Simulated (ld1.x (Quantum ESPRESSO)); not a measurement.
# Scattering properties, TM potential for gallium (Ga)

* Element: gallium (Ga)
* Generator: ld1.x (Quantum ESPRESSO) 7.5
* Type: norm-conserving Troullier–Martins (Kleinman–Bylander form)
* Functional: PBE
* Relativity: scalar-relativistic
* Frozen core: [Ar]
* Valence charge: 13
* Reference configuration: 3d10 4s1 4p2
* Partial waves: 4s (bound): rc 1.60 bohr; 3d (bound): rc 1.15 bohr; 4p (bound): rc 2.65 bohr
* Local potential: the p channel
* Core correction: a·sin(br)/r model core inside 0.75 bohr

The phase is arctan(r·u′/u) with u = r·R(r), unwrapped; energies in Ry, scanned from -4 to 5 Ry. A pole is an energy at which the radial function vanishes at the test radius. The pseudo phase is shifted by a multiple of π to meet the all-electron one at the reference energy, and phase errors are pseudo minus all-electron; the curves can meet again beyond the range given. Levels narrower than the energy grid can be missing from the lists of poles.

```csv
channel,radius (bohr),reference energy (Ry),"poles, all-electron","poles, pseudo",unbroken range about the reference energy with phases within 0.05 rad,phase error 1 Ry above the reference energy (rad)
s,2.89,-0.74,-0.05,-0.05,below 1.7,+0.003
p,2.89,-0.25,0.91,0.89,below 2.3,-0.005
d,2.89,-1.55,"-1.53, 2.65","-1.53, 3.31",below 0.2,+0.008
```

Note: ghost state, extra bound levels that the all-electron valence spectrum of the same l lacks: s at -856.9 eV. A true bound ghost makes a file unfit for plane-wave use.

Phases in the p channel:

```csv
E (Ry),all-electron,pseudo
-4.00,1.385,1.385
-3.76,1.378,1.378
-3.52,1.370,1.370
-3.28,1.361,1.361
-3.04,1.351,1.351
-2.80,1.339,1.339
-2.56,1.326,1.325
-2.32,1.309,1.309
-2.08,1.289,1.288
-1.84,1.263,1.262
-1.60,1.229,1.228
-1.36,1.181,1.180
-1.12,1.109,1.108
-0.88,0.988,0.987
-0.64,0.749,0.747
-0.40,0.191,0.190
-0.16,-0.665,-0.666
0.08,-1.146,-1.147
0.32,-1.357,-1.360
0.56,-1.471,-1.474
0.80,-1.544,-1.549
1.04,-1.598,-1.605
1.28,-1.643,-1.652
1.52,-1.683,-1.696
1.76,-1.724,-1.743
2.00,-1.769,-1.798
2.24,-1.822,-1.869
2.48,-1.893,-1.975
2.72,-1.995,-2.159
2.96,-2.165,-2.538
3.20,-2.487,-3.276
3.44,-3.092,-3.932
3.68,-3.749,-4.243
3.92,-4.121,-4.397
4.16,-4.311,-4.488
4.40,-4.421,-4.547
4.64,-4.491,-4.590
4.88,-4.541,-4.623
```

The calculation behind this took 1.6 s of wall time on one thread (processor not recorded).
